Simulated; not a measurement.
An input meant for the cluster Zn3O3 (charge 0, singlet).

```yaml
crystal:
  periodic: [false, false, false]
  atoms:
    - {symbol: Zn, position_ang: [-1.502362, -0.050075, -0.052209]}
    - {symbol: Zn, position_ang: [0.793835, -1.276692, 0.046950]}
    - {symbol: Zn, position_ang: [0.708517, 1.326766, 0.005480]}
    - {symbol: O, position_ang: [-0.945999, -1.771523, -0.007248]}
    - {symbol: O, position_ang: [2.005970, 0.066858, 0.069556]}
    - {symbol: O, position_ang: [-1.059950, 1.704655, -0.062538]}
basis:
  gaussian: {orbitals: ANO-RCC-VTZP}
magnetization: {spin_polarized: true, initial_magnetization: 1}
hamiltonian: {xc: {name: B3LYP5}}
```

```sh
$ dft run in.yaml --threads 4 --pin off --events-out ev --progress --plain --max-ram 4787MiB
```

It prints (some lines left out):

```
Error: a molecule whose nuclei and cores have a total charge of 114 cannot have a net charge of 0 together with 1 unpaired electrons
```

In this input the number of unpaired electrons doesn't fit the electron count. The input was rejected before any iteration.

Run time: the run behind this (6 atoms in its input) lasted 0.05 s of wall time on 4 threads of Arm Neoverse V2. The host was shared with other jobs. The program was a development build.
